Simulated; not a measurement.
Ag(CO)(SMe) (C₂H₃AgOS) was relaxed with PBE0-D4 (def2-SVP) in these states: charge +1 doublet, neutral singlet. The geometries follow in no particular order.

In the def2 sets Ag takes a core potential; there is no spin–orbit coupling.

A:

Cartesian coordinates in Å:
```
Ag -1.074 0.334 -0.941
C -1.326 1.232 -2.738
O -1.448 1.734 -3.741
S -0.880 -0.705 1.109
C 0.904 -0.648 1.498
H 1.279 0.382 1.577
H 1.508 -1.195 0.760
H 1.037 -1.135 2.475
```

B:

```xyz
8

Ag   -1.3873   -0.1856    0.5288
C    -2.5355   -1.3431    1.8571
O    -3.1442   -1.9601    2.5646
S    -0.1585    1.2007   -1.0228
C     1.5473    0.6596   -0.9916
H     1.6029   -0.4043   -1.2762
H     1.9473    0.7583    0.0312
H     2.1279    1.2744   -1.6911
```

Question: Judge from the bond lengths which geometry belongs to which state (an estimate).

Answer: A is the neutral singlet (Ag1–S4 2.306 Å, Ag1–C2 2.025 Å, S4–C5 1.826 Å); B is the charge +1 doublet (Ag1–S4 2.416 Å, Ag1–C2 2.103 Å, S4–C5 1.790 Å).

Of two timed runs behind this (PBE0-D4/def2-SVP relaxation; inputs of 8 atoms), the shorter took 20 s of wall time and the longer 36 s, on 4 threads of Arm Neoverse V2. The hosts were shared, and the program was a development build.
